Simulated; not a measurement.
An input meant for C₆H₁₂HfO₆ (charge 0, singlet).

```yaml
crystal:
  periodic: [true, true, true]
  atoms:
    - {symbol: Hf, position_ang: [0.311000, -0.007154, 0.336555]}
    - {symbol: O, position_ang: [0.164766, -0.603332, 2.163364]}
    - {symbol: C, position_ang: [0.018727, -1.188962, 3.414271]}
    - {symbol: H, position_ang: [-0.644895, -2.071287, 3.366114]}
    - {symbol: H, position_ang: [-0.420398, -0.472239, 4.132290]}
    - {symbol: H, position_ang: [0.995506, -1.515769, 3.815785]}
    - {symbol: O, position_ang: [2.142300, 0.564717, 0.150337]}
    - {symbol: C, position_ang: [3.396872, 1.141225, -0.000444]}
    - {symbol: H, position_ang: [3.336958, 2.078703, -0.582454]}
    - {symbol: H, position_ang: [4.081057, 0.454661, -0.532268]}
    - {symbol: H, position_ang: [3.847180, 1.375035, 0.981862]}
    - {symbol: O, position_ang: [-1.953315, 0.195838, 0.123114]}
    - {symbol: C, position_ang: [-1.824191, 1.452071, 0.137005]}
    - {symbol: C, position_ang: [-2.988566, 2.366146, -0.063383]}
    - {symbol: O, position_ang: [-0.644474, 1.942959, 0.292025]}
    - {symbol: H, position_ang: [-3.924977, 1.861453, 0.204397]}
    - {symbol: H, position_ang: [-3.028891, 2.634589, -1.131726]}
    - {symbol: H, position_ang: [-2.852379, 3.292767, 0.509423]}
    - {symbol: O, position_ang: [0.227155, -1.935407, -0.656147]}
    - {symbol: C, position_ang: [0.059487, -1.421599, -1.824857]}
    - {symbol: C, position_ang: [-0.073947, -2.318770, -3.011982]}
    - {symbol: O, position_ang: [0.034519, -0.163719, -1.928579]}
    - {symbol: H, position_ang: [-0.732396, -3.163963, -2.768857]}
    - {symbol: H, position_ang: [0.918898, -2.735489, -3.245550]}
    - {symbol: H, position_ang: [-0.445983, -1.762473, -3.880283]}
basis:
  gaussian: {orbitals: def2-mTZVPP}
hamiltonian: {xc: {name: SVWN5}}
scf: {omitted_lower_state_checks: [starts]}
output: {forces: true}
```

```sh
$ dft run in.yaml --threads 2 --pin off --events-out ev --progress --plain --max-ram 22528MiB --backend cuda --devices 0, --max-vram 18GiB
```

It prints (some lines left out):

```
Error: YAML parse error: error: line 2 column 3: crystal: missing field `lattice` (a structure is typed as `lattice` and `atoms`, a molecule's as `atoms` in Å alone, or read from a run's directory, `checkpoint`)
 --> <input>:2:3
  |
1 | crystal:
2 |   periodic: [true, true, true]
  |   ^ crystal: missing field `lattice` (a structure is typed as `lattice` and `atoms`, a molecule's as `atoms` in Å alone, or read from a run's directory, `checkpoint`)
3 |   atoms:
4 |     - {symbol: Hf, position_ang: [0.311000, -0.007154, 0.336555]}
  |
```

**Question.** Something in this input is off. What?

**Answer.** The species is marked periodic without a cell. The program refused the input.

The run behind this (25 atoms in its input) lasted 0.05 s of wall time on one NVIDIA H100 GPU, with 2 threads of AMD EPYC 7R13. The host and GPU were shared with other jobs. The program was a development build.
